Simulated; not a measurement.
Values are calculated unless marked as measured or tabulated.
Pm3+, configuration [Xe] 4f4.

Level of theory: scalar-relativistic Kohn-Sham, LDA (Slater exchange, Perdew-Wang correlation), spin-unpolarised, spherical densities, point nucleus (a radial shooting solver on a logarithmic mesh with Libxc functionals).

Energy parts (eV):
| part | energy |
|---|---|
| total | -272440.94 |
| kinetic | 290539.71 |
| electron-nucleus | -660878.72 |
| Hartree | 103899.95 |
| exchange-correlation | -6001.90 |

Orbitals (lengths in bohr, moments of r in powers of bohr):
orbital  occ.  eigenvalue (eV)      <r^4>      <r>   <1/r>
1s          2        -45010.84  1.420e-06  0.02320   67.37
2s          2        -7345.455  0.0002301  0.09903   15.58
2p          6        -6565.930  0.0001698  0.08714   14.66
3s          2        -1626.382   0.009126   0.2609   5.687
3p          6        -1381.615   0.009529   0.2590   5.370
3d         10        -1045.302   0.007731   0.2364   5.099
4s          2        -347.9517     0.2281   0.5923   2.393
4p          6        -267.4274     0.2987   0.6268   2.204
4d         10        -153.6220     0.4824   0.6852   1.934
4f          4         -31.9884      3.165   0.9356   1.392
5s          2         -69.5176      7.129    1.404  0.9456
5p          6         -49.2382      12.87    1.612  0.8112
5d          0         -24.4665      50.65    2.225  0.5741
5f          0          -9.0970      957.9    4.646  0.2731
6s          0         -21.6398      180.8    3.192  0.4038
6p          0         -16.5103      350.5    3.753  0.3441

The highest occupied level is 4f at -31.988 eV. The density falls to 0.001 e/bohr^3 at r = 3.34 bohr. For comparison, the ionisation energy in NIST's Atomic Spectra Database is 41.2 eV (semi-empirical). In exact Kohn-Sham theory the highest level is minus the ionisation energy, but local and semilocal functionals leave it too shallow, through self-interaction and a potential that decays too fast; potentials with the right tail come closer. Summed over all electrons, <r^2> = 36.79 bohr^2, which gives a Langevin (diamagnetic) susceptibility term of -29.1 x 10^-6 cm^3/mol.

Beside tabulated values, note that spin-unpolarised runs miss the spin-polarisation part of the exchange energy of open shells.

The calculation behind this needed 0.17 s (wall time) on one thread (processor not recorded).
